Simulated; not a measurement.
Computed with an electronic-structure code on PBE0-D4/def2-TZVP structures; ΔE is electronic, products minus reactants. CCSD(T)/CBS adds triple-zeta CCSD(T) − MP2 to the extrapolated MP2 energy (def2 sets, frozen cores). For Se outer-core shells are correlated without core-valence functions, which leaves a few kJ/mol of doubt a bond. Scalar relativity is left out up to krypton. Each species was taken in one conformer, which may not be the lowest.

`C[SiH]([SiH3])[SeH]` + `CB(N)S` → `C[SiH](N)[SeH]` + `CB([SiH3])S`  (redistribution)

`C[SiH]([SiH3])[SeH]`:

```xyz
12

C     0.449    0.527    1.756
Si   -0.112   -0.557    0.337
Si    0.523    0.283   -1.750
Se   -2.404   -0.587    0.439
H     0.098    0.126    2.710
H     1.540    0.572    1.786
H     0.066    1.543    1.645
H     0.418   -1.939    0.511
H     2.002    0.246   -1.932
H     0.062    1.692   -1.883
H    -0.104   -0.530   -2.828
H    -2.538   -1.378   -0.792
```

`CB(N)S`:

Cartesian coordinates in Å:
```
C -0.902 0.334 1.016
B -0.029 -0.126 -0.208
N 1.328 0.193 -0.300
S -0.875 -1.099 -1.504
H -1.749 0.945 0.688
H -0.332 0.918 1.743
H -1.329 -0.527 1.539
H 1.927 -0.079 -1.059
H 1.793 0.728 0.413
H 0.169 -1.287 -2.328
```

`C[SiH](N)[SeH]`:

Cartesian coordinates in Å:
```
C 0.656 -1.239 0.549
Si 0.100 0.396 -0.144
N -1.321 0.861 0.687
Se -0.506 0.300 -2.349
H -0.125 -1.994 0.437
H 0.905 -1.148 1.611
H 1.547 -1.589 0.024
H 1.235 1.362 -0.094
H -1.473 0.593 1.645
H -1.829 1.693 0.439
H 0.809 0.765 -2.806
```

`CB([SiH3])S`:

Cartesian coordinates in Å:
```
C 0.628 -1.280 0.420
B -0.392 -0.131 0.133
Si 0.191 1.609 -0.719
S -2.123 -0.235 0.517
H 1.438 -0.912 1.060
H 1.116 -1.587 -0.513
H 0.197 -2.168 0.888
H -0.926 2.574 -0.912
H 0.808 1.341 -2.050
H 1.231 2.264 0.125
H -2.168 -1.473 1.051
```

```
              species  CCSD(T)/CBS(def2) energy (Eh)
`C[SiH]([SiH3])[SeH]`                    -3021.76070
             `CB(N)S`                     -519.02643
     `C[SiH](N)[SeH]`                    -2786.82655
        `CB([SiH3])S`                     -753.93554
```

Problem. Work out ΔE.

Solution. ΔE = (-2786.82655) + (-753.93554) − (-3021.76070) − (-519.02643) = 0.02504 Eh = +65.7 kJ/mol.

Largest T1 diagnostic among the species: 0.014.

Wall times of runs on species here (10 to 12 atoms): PBE0-D4/def2-TZVP relaxation (4 runs), 32 to 47 s each on 2 to 4 threads; PBE0-D4/def2-TZVP vibrational analysis (2 runs), 1.9 to 3 min each on 2 threads. They ran on various AMD EPYC and Arm Neoverse processors (where recorded). Some hosts were shared, so the times are rough. The program was a development build.
